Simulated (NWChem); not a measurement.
```tsv
	SMILES	formula	geometry optimised at
A	[Cl][Al]([NH2])[Cl]	AlNH2Cl2	PBE0/def2-SVP
B	[F][Zr]([Cl])([Cl])[Cl]	ZrCl3F	PBE0/def2-SVP
C	[AlH2][SH]	AlH3S	PBE0/def2-SVP
D	[OH][Sn][F]	SnHOF, singlet	PBE0/def2-SVP
```

Question: Rank by dipole moment, lowest first, as NWChem gives it at TPSS/def2-SVP; def2 core potentials past Kr. Flexible species stand in one conformer each, which need not be the lowest.

Answer: B (0.15 D), C (1.04 D), D (1.37 D), A (2.65 D)
